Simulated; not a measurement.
Results at the PBE0-D4/def2-TZVP geometry: zero-point energy (PBE0-D4/def2-TZVP) 168.3 kJ/mol; size of the dipole moment (PBE/def2-TZVPP) 1.29 D; LUMO energy (PBE/def2-TZVPP) -1.98 eV.

Each molecule was computed in one conformer, which needn't be the lowest.

**Question.** Which molecule gave them?
A. `O=[C]1[CH2][Al]1[OH]`
B. `[SiH3]P[NH][SbH2]`
C. `N#C[SiH2][GaH2]`
D. `[AlH2][CH]1O[SiH2]1`

**Answer.** B. The others give `N#C[SiH2][GaH2]`: 100.9, 3.81, -3.46; `O=[C]1[CH2][Al]1[OH]`: 122.2, 2.87, -2.26; `[AlH2][CH]1O[SiH2]1`: 130.8, 1.57, -2.19.

Wall times of runs on species here: PBE0-D4/def2-TZVP vibrational analysis (4 runs), 2.3 to 2.8 min each. They ran on 2 to 4 threads of Arm Neoverse V1 or Intel Xeon 6975P-C. Shared hosts; development build.
